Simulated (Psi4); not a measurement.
Here is a job for Psi4.
```
memory 2 GB

molecule {
-1 1
N    -0.01009119    0.04340499    1.42304124
C     0.01052094    0.03727816   -1.34847513
C     0.00951876    1.27111639    0.80655258
C    -0.01866129   -1.07909310    0.73279808
C    -0.00939255   -1.16524898   -0.65007356
C     0.01944991    1.20982281   -0.62434536
H     0.01863103    0.03103198   -2.44524323
H    -0.03443770   -2.00843931    1.32435294
H    -0.01732835   -2.12753783   -1.16290677
H     0.03515870    2.15785862   -1.17623123
}

set {
  basis cc-pvdz
}

energy('b3lyp')
print_variables()
```

**Question.** What is the computed number of basis functions (B3LYP/cc-pVDZ (Psi4 1.11))?

**Answer.** 104

**Question.** What nuclear repulsion energy does B3LYP/cc-pVDZ give?

**Answer.** 196.0210 Eh

**Question.** Estimate the total energy that B3LYP/cc-pVDZ returns for this input.

**Answer.** -247.628841 Ha

A gas-phase anion may not be bound at this level; its values then depend on the basis.
